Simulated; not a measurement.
Reaction (substitution at a C–O bond): `C=COCCCC` + `BN` → `BNC=C` + `CCCCO`

Program: an electronic-structure code. Geometries: PBE0-D4/def2-TZVP. ΔE: electronic, gas phase. CCSD(T)/CBS is the MP2 limit (def2-TZVPP, def2-QZVPP) plus CCSD(T) − MP2 in def2-TZVPP, frozen cores. This one scheme is used for every species. Functionals use def2-TZVPP. B3LYP here is the variant with VWN-RPA as its local correlation; programs differ in this. One conformer a species, not always the lowest.

| level | ΔE (kJ/mol) | difference from CCSD(T)/CBS |
| --- | --- | --- |
| PBE-D4 | -1.7 | 2.0 |
| r2SCAN-D4 | 0.1 | 3.8 |
| PBE0-D4 | -3.3 | 0.4 |
| B3LYP-D4 | -0.9 | 2.8 |
| ωB97X-V | 1.3 | 5.0 |
| ωB97M-V | 1.2 | 4.9 |
| B2PLYP | -3.5 | 0.2 |
| PBE | -5.4 | -1.7 |
| r2SCAN | -1.4 | 2.3 |
| PBE0 | -6.8 | -3.1 |
| B3LYP | -6.3 | -2.6 |
| HF/def2-TZVPP | -8.9 | -5.2 |
| MP2/def2-TZVPP | -1.5 | 2.2 |
| SCS-MP2/def2-TZVPP | -2.7 | 1.0 |
| CCSD/def2-TZVPP | -3.2 | 0.5 |
| CCSD(T)/def2-TZVPP | -1.4 | 2.3 |
| HF/def2-QZVPP | -9.2 | -5.5 |
| MP2/def2-QZVPP | -2.9 | 0.8 |
| SCS-MP2/def2-QZVPP | -4.2 | -0.5 |
| HF/CBS(def2) | -9.2 | -5.5 |
| MP2/CBS(def2) | -3.8 | -0.1 |
| CCSD/CBS(def2) | -5.5 | -1.8 |
| CCSD(T)/CBS | -3.7 | 0 |

Largest T1 diagnostic among the species: 0.013.

The D4 term adds +5.4 kJ/mol with B3LYP and +3.4 kJ/mol with PBE0; it sums over pairs of atoms, weighted by their polarisabilities, and B3LYP, whose exchange is more repulsive, gets the larger term. In def2-TZVPP, CCSD(T) changes the Hartree–Fock value by +7.5 kJ/mol (the triples alone add +1.8 kJ/mol) and MP2 changes it by +7.4 kJ/mol.

CCSD(T)/CBS has its own doubt, a few kJ/mol and more with outer-core shells, so smaller differences from it don't rank the levels.

Wall times of runs on species here (6 to 19 atoms): PBE-D4/def2-TZVPP single point (4 runs), 0.7 to 11 s each on 2 to 4 threads, plus one NVIDIA H100 GPU for one of the runs; PBE0-D4/def2-TZVP vibrational analysis (3 runs), 9 s to 3.7 min each on 2 to 4 threads. They ran on various AMD EPYC and Arm Neoverse processors (where recorded). Some hosts and some GPUs were shared, and the program was a development build.
